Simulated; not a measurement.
```yaml
crystal:
  periodic: [false, false, false]
  atoms:
    - {symbol: B, position_ang: [-0.606585, 0.740021, 0.456013]}
    - {symbol: C, position_ang: [0.739778, 0.840591, -0.321168]}
    - {symbol: O, position_ang: [1.060302, -0.269637, -0.886432]}
    - {symbol: Si, position_ang: [-0.165005, -1.184207, 0.084031]}
    - {symbol: H, position_ang: [-1.406489, 0.942590, -0.447526]}
    - {symbol: H, position_ang: [-0.822285, 1.360741, 1.454941]}
    - {symbol: H, position_ang: [1.458296, 1.655391, -0.487925]}
    - {symbol: H, position_ang: [-0.863413, -2.119468, -0.840767]}
    - {symbol: H, position_ang: [0.694002, -2.012322, 0.971734]}
basis:
  gaussian: {orbitals: def2-SVP}
magnetization: {spin_polarized: true, initial_magnetization: 1}
hamiltonian: {xc: {name: wB97}}
accuracy: high
```

```sh
$ dft run in.yaml --threads 2 --pin off --events-out ev --progress --plain --max-ram 4352MiB
```

It prints (some lines left out):

```
Error: a molecule whose nuclei and cores have a total charge of 38 cannot have a net charge of 0 together with 1 unpaired electrons
```

Problem. What is wrong with this run?

Solution. The number of unpaired electrons doesn't fit the electron count. The input was rejected before any iteration.
